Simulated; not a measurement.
Bk III, 95 electrons, occupied as [Rn] 5f8 7p1 (not the ground configuration). Method: scalar-relativistic Kohn-Sham, AM05, spin-polarised, spherical densities, point nucleus; open shells are filled with parallel spins first (spin-orbit coupling, left out, can overturn this in heavy ions); computed with a radial shooting solver on a logarithmic mesh with Libxc functionals.

X-ray form factor f0, the Fourier transform of the density (f0(0) = 95):

sin(theta)/lambda (1/angstrom),f0 (electrons)
0.05,93.798
0.1,90.738
0.15,86.719
0.2,82.252
0.25,77.619
0.3,73.082
0.4,64.980
0.5,58.379
0.6,52.940
0.8,44.331
1,37.809
1.25,31.553
1.5,26.538
2,19.193

Run time: the calculation behind this needed 0.45 s on one thread (processor not recorded).
